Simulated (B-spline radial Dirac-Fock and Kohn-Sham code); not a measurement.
# Subshell cross sections of Cm⁴⁺, photon energy 3110 eV

System: curium as Cm⁴⁺, configuration [Rn] 5f6.

Level of theory: the independent-particle Dirac-Slater model, thresholds from Dirac-Fock; a radial atomic solver. The asymmetry parameter β is from the dipole term alone. Kinetic energies are from the vacuum level. Open shells are spread statistically over j, without multiplet splitting.

```
subshell  electrons  binding (eV)  kinetic (eV)  σ (kb)     β
      4s          2        1744.6        1365.4    11.3  1.59
   4p1/2          2        1562.0        1548.0    12.8  1.43
   4p3/2          4        1266.5        1843.5    40.5  1.39
   4d3/2          4         977.3        2132.7    51.9  1.19
   4d5/2          6         923.8        2186.2       ?     ?
   4f5/2          6         541.3        2568.7    42.0  1.08
   4f7/2          8         527.3        2582.7    52.3  1.06
      5s          2         442.1        2667.9    3.59  1.67
   5p1/2          2         366.8        2743.2    3.91  1.64
   5p3/2          4         294.2        2815.8    10.5  1.55
   5d3/2          4         180.9        2929.1    10.5  1.34
   5d5/2          6         169.9        2940.1    14.5  1.42
   5f5/2       2.57         52.16        3057.8    2.02  1.12
   5f7/2       3.43         50.71        3059.3    2.47  1.10
      6s          2         104.3        3005.7   0.808  1.68
   6p1/2          2         78.95        3031.0   0.776  1.67
   6p3/2          4         65.26        3044.7    1.92  1.58
```

Problem. What are σ and β for 4d5/2?

Solution. σ = 73.0 kb, the largest of all subshells and 22 % of the total, and β = 1.32.

Run: 6.5 s of CPU time on 1 thread of Intel(R) Xeon(R) Platinum 8375C CPU @ 2.90GHz (shared host), peak memory 0.52 GiB.

Values without a named source are computed, but for edge energies of neutral atoms, which are taken from tables.
